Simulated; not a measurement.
**Relaxing a trial structure of C3H11HfN**

The starting geometry of this gas-phase triplet was optimised with GFN2-xTB.

| atom | x (Å) | y (Å) | z (Å) |
| --- | --- | --- | --- |
| C | -1.8758 | 0.0138 | -1.3454 |
| C | -0.1479 | -1.6806 | 1.2549 |
| C | 1.8719 | 0.3522 | -0.8704 |
| Hf | -0.1564 | 0.2426 | 0.0721 |
| N | -0.4567 | 1.8951 | 1.2477 |
| H | -1.8962 | 0.8611 | -2.0337 |
| H | -1.7780 | -0.9135 | -1.9111 |
| H | -2.7983 | -0.0081 | -0.7621 |
| H | 0.1144 | -2.5099 | 0.5987 |
| H | -1.1420 | -1.8319 | 1.6743 |
| H | 0.5866 | -1.5867 | 2.0541 |
| H | 2.0595 | -0.5385 | -1.4714 |
| H | 1.9313 | 1.2390 | -1.5043 |
| H | 2.6152 | 0.4196 | -0.0737 |
| H | 0.2805 | 2.5791 | 1.4045 |
| H | -1.3356 | 2.4072 | 1.2231 |

Question: Predict what it relaxes into with PBE0-D4/def2-SVP.

Answer: It falls apart into C2H8HfN + CH3. Contacts that open: C2–Hf4 (2.26 → 3.35 Å).

The energy falls by 1.37 eV over 51 steps:

```csv
step,E − E(last) (eV)
1,1.365
7,0.281
12,0.086
18,0.047
23,0.022
29,0.004
34,0.002
40,0.000
45,0.000
51,0.000
```

Final geometry (Å):

```xyz
16

C    -1.2334   -0.7156   -1.3645
C    -1.3179   -1.5849    1.8435
C     1.9131    1.2675   -1.5773
Hf    0.3290    0.4370   -0.2621
N     0.0702    1.4161    1.5038
H    -1.2189   -0.4011   -2.4269
H    -0.9932   -1.7989   -1.3538
H    -2.2727   -0.6113   -1.0067
H    -1.2721   -2.4745    1.2145
H    -2.2488   -1.0179    1.8958
H    -0.5088   -1.3690    2.5424
H     1.8131    0.9494   -2.6314
H     1.9188    2.3739   -1.5685
H     2.9116    0.9354   -1.2281
H     0.6831    2.1724    1.8101
H    -0.7006    1.3622    2.1666
```

No frequencies were run, so the end isn't proven a minimum. Open shells are spin-unrestricted. The triplet needn't be the ground state. Atoms past krypton carry core potentials, without spin–orbit terms. Run with an electronic-structure code, 5.9 min on 2 threads of Intel(R) Xeon(R) 6975P-C (Granite Rapids), on a shared host.
